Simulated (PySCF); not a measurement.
Isomers of C4H11FSi2, one GFN2-xTB conformer each. Single-point energies are computed at PBE0/pcSseg-1 (PySCF, gas phase, no added dispersion term), electronic only.

```tsv
SMILES	GFN2-xTB relative energy (kJ/mol)
FC/C(=C\[SiH3])C[SiH3]	129.7
F[C@H]1CC[SiH2]C[SiH2]1	83.4
C[C@@H]1[SiH2]C[Si@H]1CF	189.2
C=CCC[SiH2][SiH2]F	0.0
CC[Si@@H]1C[SiH2][C@H]1F	187.4
```

Conformers: `[F:1][CH2:2]/[C:3](=[CH:4]\[SiH3:5])[CH2:6][SiH3:7]` with F1–C2–C3–C4 28°, C2–C3–C6–Si7 89°; `[F:1][C@H:2]1[CH2:3][CH2:4][SiH2:5][CH2:6][SiH2:7]1` with F1–C2–C3–C4 57°, C2–C3–C4–Si5 67°, C3–C4–Si5–C6 -56°, C4–Si5–C6–Si7 45°; `[CH3:1][C@@H:2]1[SiH2:3][CH2:4][Si@H:5]1[CH2:6][F:7]` with C4–Si5–C6–F7 -70°; `[CH2:1]=[CH:2][CH2:3][CH2:4][SiH2:5][SiH2:6][F:7]` with C1–C2–C3–C4 -116°, C2–C3–C4–Si5 179°, C3–C4–Si5–Si6 180°, C4–Si5–Si6–F7 -171°; `[CH3:1][CH2:2][Si@@H:3]1[CH2:4][SiH2:5][C@H:6]1[F:7]` with C1–C2–Si3–C4 47°.

Q: What does PBE0/pcSseg-1 give for the same structures?

A: 
```
                  SMILES  PBE0/pcSseg-1 E (Eh)  PBE0/pcSseg-1 (kJ/mol)  GFN2-xTB (kJ/mol)  point group
      C=CCC[SiH2][SiH2]F            -837.30934                     0.0                0.0           C1
 F[C@H]1CC[SiH2]C[SiH2]1            -837.30328                    15.9               83.4           C1
C[C@@H]1[SiH2]C[Si@H]1CF            -837.27770                    83.1              189.2           C1
CC[Si@@H]1C[SiH2][C@H]1F            -837.27421                    92.2              187.4           C1
  FC/C(=C\[SiH3])C[SiH3]            -837.24701                   163.6              129.7           C1
```

Both levels put the same isomer lowest; measured from each level's own lowest isomer, the values differ by up to 106.1 kJ/mol (C[C@@H]1[SiH2]C[Si@H]1CF: 189.2 against 83.1). As drawn, the lowest has an Si–F bond and an Si–Si bond, which the highest lacks. Neighbours about 10 kJ/mol apart or less (C[C@@H]1[SiH2]C[Si@H]1CF and CC[Si@@H]1C[SiH2][C@H]1F) can change places with a better method, another conformer or zero-point energy.

Q: Which frontier levels, dipoles and rotational constants go with these structures?

A: 
| SMILES | HOMO (eV, PBE0/pcSseg-1) | LUMO (eV) | dipole (D) | A, B, C (MHz) |
| --- | --- | --- | --- | --- |
| C=CCC[SiH2][SiH2]F | -7.56 | -0.83 | 2.23 | 6983, 507.2, 490.2 |
| F[C@H]1CC[SiH2]C[SiH2]1 | -7.80 | 0.72 | 1.21 | 2194, 1637, 1151 |
| C[C@@H]1[SiH2]C[Si@H]1CF | -7.53 | -0.11 | 1.81 | 2819, 1071, 881.8 |
| CC[Si@@H]1C[SiH2][C@H]1F | -7.28 | -0.04 | 2.40 | 2306, 1269, 1081 |
| FC/C(=C\[SiH3])C[SiH3] | -7.21 | -0.56 | 2.61 | 2797, 906.7, 784.1 |

Run times: 5 timed runs behind this (PBE0/pcSseg-1 NMR shielding; inputs of 18 atoms) took 37 to 69 s of wall time each (median 50 s), on one thread of Arm Neoverse N1 or Arm Neoverse V1 (where recorded). Some hosts were shared with other jobs, which can slow a run.
